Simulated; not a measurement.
Ideal-gas functions of CH₃FN₂Si, SMILES `N[SiH]1N=C1F` at 600 K and 1 bar, from a frequency run at PBE0-D4/def2-TZVP.

Molar mass 90.13 g/mol, point group C1 (symmetry number 1), electronic degeneracy 1, moments of inertia 42.56, 206.921, 220.647 u Å². Harmonic wavenumbers (cm⁻¹, unscaled): 150, 222, 290, 346, 377, 445, 642, 669, 740, 773, 909, 964, 1313, 1573, 1654, 2287, 3626, 3729.

Use S(trans) = R[1.5 ln M + 2.5 ln T − 1.1517]; rotational temperatures θ = 24.2544 K / I; S(rot) = R[ln(√π/σ · √(T³/θAθBθC)) + 1.5]; for each mode x = 1.438777 ν̃/T, S = R[x/(eˣ − 1) − ln(1 − e⁻ˣ)] and H = RT x/(eˣ − 1); 1 cm⁻¹ = 0.0119627 kJ/mol; R = 8.31446 J/(mol·K).

Problem. By hand: the entropy, in J/(mol·K).

Solution. Translation 179.5. Rotation: θ = 0.5699, 0.1172, 0.1099 K, giving 117.4. Vibration, mode by mode: 16.86, 13.65, 11.50, 10.10, 9.43, 8.16, 5.50, 5.22, 4.56, 4.28, 3.31, 2.98, 1.54, 0.93, 0.80, 0.22, 0.01, 0.01, in all 99.1. Electronic 0.0. Sum 396.0 J/(mol·K).

Problem. By hand: H − E and G − E in kJ/mol, counted from the electronic energy.

Solution. Zero-point energy ½ × 20709 × 0.0119627 = 123.9; thermal vibration 32.4; translation, rotation and pV give 4 RT = 20.0. H − E = 176.3 kJ/mol, and G − E = 176.3 − 600 × 396.0/1000 = -61.3 kJ/mol.

Vibration gives 25 % of the entropy. The sum counts one conformer and one mirror image; others add a mixing term.

Wall-clock times of runs on this molecule (8 atoms): PBE0-D4/def2-TZVP relaxation, 22 s; PBE0-D4/def2-TZVP vibrational analysis, 69 s. They ran on 2 threads of Intel Xeon 6975P-C. The hosts were shared, and the program was a development build.
